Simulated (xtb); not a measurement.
Input for xtb:
```
$ xtb mol.xyz --gfn 2 --opt vtight --json

# file mol.xyz
6

Si    -0.42177825     1.29286930     1.12218509
H      0.15643804     2.46668496     0.53907446
Si     0.07878924    -0.56363046    -0.20356577
H      0.81515370    -0.51666099    -1.45053750
H     -1.25643467    -1.08572158    -0.58058204
H      0.64814278    -1.55590714     0.65912525
```

**Question.** What dipole moment does GFN2-xTB (xtb 6.7.1) give?

**Answer.** 1.22 D

**Question.** Estimate the HOMO-LUMO gap that GFN2-xTB returns for this input.

**Answer.** 1.74 eV

**Question.** Estimate the total energy at the end of the optimisation that GFN2-xTB returns for this input.

**Answer.** -5.4244 Eh
